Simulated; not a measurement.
A set of 12 reactions (group exchange), with CCSD(T)/CBS values in kJ/mol:

```
                                                                        reaction      ΔE
                       `FB(F)O[SiH3]` + `C=C(C)CO` → `OCB(F)O[SiH3]` + `C=C(C)F`   175.5
   `CN([SiH2]F)[SiH](O)O` + `C=C[SiH2]O` → `O[SiH2]/C=C\[SiH](O)O` + `CN[SiH2]F`    67.0
        `CC(C)[TeH]` + `[CH3][GeH2][CH3]` → `[CH3][GeH]([CH3])[CH3]` + `CC[TeH]`   -25.0
                 `[SiH3][SiH2][TeH]` + `COC=S` → `COC(=S)[TeH]` + `[SiH3][SiH3]`    86.9
                               `C[Si](O)(S)Cl` + `C=O` → `C[Si](S)(Cl)C=O` + H₂O   121.7
`FBO[SiH2][SiH3]` + `[CH2]1[CH2][GaH]1` → `[SiH3][Ga]1[CH2][CH2]1` + `FBO[SiH3]`   -79.2
             `[F][AlH][SiH2]Cl` + `C=C(F)Cl` → `C=[C](Cl)[AlH][F]` + `F[SiH2]Cl`  -237.4
     `O[SiH](O)[O][GeH3]` + `Cl[SiH2]Cl` → `O[SiH](O)[SiH](Cl)Cl` + `[OH][GeH3]`   148.6
                     `[SiH3][SiH2][TeH]` + `OBO` → `OB(O)[TeH]` + `[SiH3][SiH3]`    34.1
              `F[CH]([SiH3])[AlH][SH]` + SiH₄ → `F[CH]([SiH3])[AlH][SiH3]` + H₂S   120.4
                                   `B[Si](O)(F)OC` + CH₄ → `CO[Si](C)(O)F` + BH₃   -29.2
                               `BSBS` + `C[O][GeH3]` → `[BH2][GeH2][O]C` + `SBS`    87.5
```

Isolated molecules relaxed with PBE0-D4/def2-TZVP; ΔE leaves out vibrations. CCSD(T)/CBS adds triple-zeta CCSD(T) − MP2 to the extrapolated MP2 energy (def2 sets, frozen cores). This one scheme is used for every species. DFT in def2-TZVPP. B3LYP here is the variant with VWN-RPA as its local correlation; programs differ in this. Elements past krypton have def2 core potentials. For Ga, Ge, Te outer-core shells are correlated without core-valence functions, which leaves a few kJ/mol of doubt a bond. Scalar relativity is left out up to krypton. One conformer a species, not always the lowest.

Question: Give the mean, mean absolute and largest difference (level minus CCSD(T)/CBS, kJ/mol) for: r2SCAN-D4, PBE0-D4, B3LYP-D4, ωB97X-V, B2PLYP, PBE, B3LYP, MP2/def2-TZVPP, CCSD/def2-TZVPP, CCSD(T)/def2-TZVPP, HF/def2-QZVPP, SCS-MP2/def2-QZVPP, HF/CBS(def2), CCSD/CBS(def2). (Estimate.)

Answer: The calculation gave: 
| level | mean | mean absolute | largest |
| --- | --- | --- | --- |
| r2SCAN-D4 | -0.6 | 5.0 | 18.2 |
| PBE0-D4 | -0.9 | 8.2 | 31.4 |
| B3LYP-D4 | -2.9 | 6.0 | -19.3 |
| ωB97X-V | 2.5 | 7.0 | 27.0 |
| B2PLYP | 0.1 | 3.6 | -7.0 |
| PBE | -4.1 | 13.6 | 43.1 |
| B3LYP | -1.6 | 6.2 | -17.9 |
| MP2/def2-TZVPP | 2.4 | 6.5 | 11.8 |
| CCSD/def2-TZVPP | 2.5 | 4.3 | 13.0 |
| CCSD(T)/def2-TZVPP | 1.0 | 2.3 | 6.2 |
| HF/def2-QZVPP | 8.5 | 11.3 | 31.1 |
| SCS-MP2/def2-QZVPP | 2.4 | 5.2 | -11.8 |
| HF/CBS(def2) | 8.6 | 11.3 | 31.4 |
| CCSD/CBS(def2) | 1.5 | 2.6 | 6.9 |

The largest T1 diagnostic in the set is 0.017, for `COC=S` (customary mark 0.02).

CCSD(T)/CBS is a level of theory with its own doubt, and the functionals carry their triple-zeta basis error, so these figures describe this set and don't rank the functionals.

Wall times of runs on species here (3 to 15 atoms): PBE0-D4/def2-TZVPP single point (46 runs), 0.2 to 15 s each on 2 to 4 threads, plus one NVIDIA H100 GPU for 4 of the runs; r2SCAN-D4/def2-TZVPP single point (46 runs), 0.45 to 14 s each on 2 to 4 threads, plus one NVIDIA H100 GPU for 4 of the runs; wB97X-V/def2-TZVPP single point (46 runs), 0.45 to 16 s each on 2 to 4 threads, plus one NVIDIA H100 GPU for 4 of the runs; MP2/def2-QZVPP single point (36 runs), 3.1 to 42 s each on 2 to 4 threads, plus one NVIDIA H100 GPU for 5 of the runs; PBE0-D4/def2-TZVP relaxation (46 runs), 0.6 s to 3.3 min each on 2 to 4 threads, plus one NVIDIA H100 GPU for 5 of the runs; PBE0-D4/def2-TZVP vibrational analysis (29 runs), 0.8 s to 4.2 min each on 2 to 4 threads. They ran on various AMD EPYC, Arm Neoverse and Intel Xeon processors (where recorded). Some hosts and some GPUs were shared, and the program was a development build.
